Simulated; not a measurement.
Question: Name a neutral molecule of C, N, Si and H with LUMO energy (PBE/def2-TZVPP) between -1.25 and -0.95 eV and HOMO–LUMO gap (PBE0/def2-TZVPP) between 5.90 and 6.20 eV (PBE0-D4/def2-TZVP geometry).

Answer: `C=C=C(N)[SiH3]` (-1.10 eV, 6.08 eV); `NC1[SiH2][SiH2]1` (-0.98 eV, 6.07 eV); `NC1=C[SiH]1[SiH3]` (-1.08 eV, 6.04 eV). Other molecules can fit too; these were computed, each in one conformer that needn't be the lowest.

Wall times of runs on species here: PBE0-D4/def2-TZVP vibrational analysis (2 runs), 60 s to 4.7 min each. They ran on 2 to 4 threads of AMD EPYC 9R45 or Arm Neoverse V1. Shared hosts; development build.
